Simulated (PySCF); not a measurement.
Constitutional and geometric isomers with formula C5H8. Gas-phase values, no solvent. One relaxed conformer stands for each flexible species; it need not be the lowest. Strings in code marks are SMILES.

Method: PySCF with PBE-D3(BJ)/def2-TZVP // B3LYP-D3(BJ)/def2-TZVP. All candidates: neutral, multiplicity 1. 

| Quantity | Value |
|---|---|
| HOMO–LUMO gap | 6.47 eV |
| HOMO | -6.44 eV |

Question: Say which member has these values.
A. `C=CCC=C` (C–C–C–C torsion 117°, C–C–C–C torsion 117°)
B. `C=C/C=C\C` (C–C–C–C torsion 180°)
C. `C#CC(C)C`
D. `CC1=C[C@@H]1C`

Answer: C, `C#CC(C)C`. The others give `CC1=C[C@@H]1C`: 5.18 eV, -5.70 eV; `C=C/C=C\C` (C–C–C–C torsion 180°): 3.90 eV, -5.52 eV; `C=CCC=C` (C–C–C–C torsion 117°, C–C–C–C torsion 117°): 5.11 eV, -6.27 eV
